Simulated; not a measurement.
An input meant for Sr5S4⁺ (charge 1, doublet).

```yaml
crystal:
  periodic: [false, false, false]
  atoms:
    - {symbol: Sr, position_ang: [0.864916, -3.201851, 0.850241]}
    - {symbol: Sr, position_ang: [-0.858745, 3.219558, 0.785153]}
    - {symbol: Sr, position_ang: [3.213207, 0.871690, 0.796344]}
    - {symbol: Sr, position_ang: [-3.207564, -0.852880, 0.838778]}
    - {symbol: Sr, position_ang: [-0.004745, -0.016061, -1.444006]}
    - {symbol: S, position_ang: [2.419862, -1.401573, -0.449172]}
    - {symbol: S, position_ang: [-1.398471, -2.427361, -0.424475]}
    - {symbol: S, position_ang: [1.394829, 2.417133, -0.489656]}
    - {symbol: S, position_ang: [-2.423300, 1.391355, -0.463197]}
basis:
  gaussian: {orbitals: def2-mTZVP}
total_charge: 1
magnetization: {spin_polarized: true, initial_magnetization: 5}
hamiltonian: {xc: {name: HF}}
scf: {lower_state_search: off}
output: {forces: true}
```

```sh
$ dft run in.yaml --threads 4 --pin off --events-out ev --progress --plain --max-ram 6963MiB
```

Shortened log:

```
Functional definition: HF
2268 factors; integrals over basis functions are off by at most 1.3e-4 eV
mean field evaluation 1: about -47394.5965 eV, gradient 3.0e1 eV
mean field evaluation 2: about -47394.6104 eV, gradient 3.0e1 eV
mean field evaluation 4: about -47402.1288 eV, gradient 2.5e0 eV
mean field evaluation 8: about -47402.4061 eV, gradient 6.2e-1 eV
mean field evaluation 16: about -47405.4736 eV, gradient 3.4e0 eV
mean field -47405.93086269 eV, -1742.1358263097 hartree, gradient 1.8e-6 eV, S^2 8.767193; 0 other end points of the search recorded, 0 dependent functions left out
reference -47405.93086269 eV, -1742.1358263097 hartree; 59, 54 occupied and 194, 199 virtual orbitals, 2268 factors
Total energy: -47405.93086269 eV, -1742.1358263097 hartree
Atom 0 at     0.864916    -3.201851     0.850241 Å, force    -0.529462    -1.328035     1.224219 eV/Å
Atom 1 at    -0.858745     3.219558     0.785153 Å, force     0.300335     2.077354     1.394801 eV/Å
Atom 2 at     3.213207     0.871690     0.796344 Å, force     0.897397     1.147097     1.191212 eV/Å
Atom 3 at    -3.207564    -0.852880     0.838778 Å, force    -1.632642    -1.273892     1.439807 eV/Å
Atom 4 at    -0.004745    -0.016061    -1.444006 Å, force    -0.157628     0.074292    -1.019512 eV/Å
Atom 5 at     2.419862    -1.401573    -0.449172 Å, force     0.897303    -0.536084    -1.533994 eV/Å
Atom 6 at    -1.398471    -2.427361    -0.424475 Å, force     0.690445     0.107361    -0.633534 eV/Å
Atom 7 at     1.394829     2.417133    -0.489656 Å, force     0.247555    -0.662514    -0.622530 eV/Å
Atom 8 at    -2.423300     1.391355    -0.463197 Å, force    -0.713303     0.394419    -1.440468 eV/Å
Dipole moment:     1.613461    -0.939944    -0.787470 e Å
Checks for a lower state left out: stability, starts, cluster_reference, orbital_swaps, neighbouring_geometries, increment
```

In this input the spin is set far too high (5 unpaired electrons typed, 1 in the doublet as meant). Self-consistency was reached. The result belongs to that input, not to the species as meant.

In the def2 sets Sr takes a core potential; there is no spin–orbit coupling.

Cost: the run behind this (9 atoms in its input) took 53 s of wall time on 4 threads of Intel Xeon at 2.5 GHz. The host was shared with other jobs. The program was a development build.
